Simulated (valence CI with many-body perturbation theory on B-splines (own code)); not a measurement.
Missing levels of Md XX

Level of theory: relativistic CI+MBPT: four valence electrons over a frozen Dirac-Fock core [Xe] 4f14 5d10, radial functions for each j: 8 s, 8 p, 9 d, 9 f, 6 g, 3 h, 2 i, with the one-electron correlation potential Σ1 (screened to all orders), the two-electron term Σ2, the three-electron term Σ3, Breit, model QED; selected single and double excitations, second order for the rest (own B-spline code, finite nucleus).

No measured levels were compared; by estimate terms of the open shell hold to a few per cent of their energy, and close levels can change places; configurations with another count of f electrons can be misplaced by thousands of cm⁻¹. Core correlation moves these levels by up to 26000 cm⁻¹, and in measured spectra 5 to 20 % of such shifts remained as error; rates that hang on mixing are uncertain with them.

```tsv
Level	E (eV)
(5f5/2^2 6s^2) J=4	0.000
(5f5/2^2 6s^2) J=2	1.277
(5f5/2 5f7/2 6s^2) J=5	3.251
(5f5/2 5f7/2 6s^2) J=4	4.006
(5f5/2 5f7/2 6s^2) J=3	4.052
(5f5/2^2 6s^2) J=0	5.032
(5f5/2 5f7/2 6s^2) J=6	?
(5f5/2 5f7/2 6s^2) J=2	?
(5f5/2 5f7/2 6s^2) J=1	7.093
(5f7/2^2 6s^2) J=4	7.649
(5f7/2^2 6s^2) J=6	8.174
(5f7/2^2 6s^2) J=2	?
(5f5/2 6s^2 6p1/2) J=3	11.094
(5f5/2 6s^2 6p1/2) J=2	12.557
(5f7/2^2 6s^2) J=0	14.416
(5f7/2 6s^2 6p1/2) J=3	?
(5f7/2 6s^2 6p1/2) J=4	15.791
(5f5/2^3 6s) J=4	?
(5f5/2^3 6s) J=5	20.714
(5f5/2^3 6s) J=1	?
```

Levels are named by their leading jj configuration (3d3/2^4 stands for four electrons in 3d with j = 3/2), which in mixed levels can hold well under half, so a name can repeat and another be missing.

Task: The levels stand in rising order. What does the calculation give for the missing energies?

Result: (5f5/2 5f7/2 6s^2) J=6 5.463; (5f5/2 5f7/2 6s^2) J=2 6.107; (5f7/2^2 6s^2) J=2 9.827; (5f7/2 6s^2 6p1/2) J=3 15.210; (5f5/2^3 6s) J=4 19.638; (5f5/2^3 6s) J=1 22.178.

Run time: the run behind this took 7.3 min of wall time on one thread of Arm Neoverse V1. The host was shared, so the time is rough.
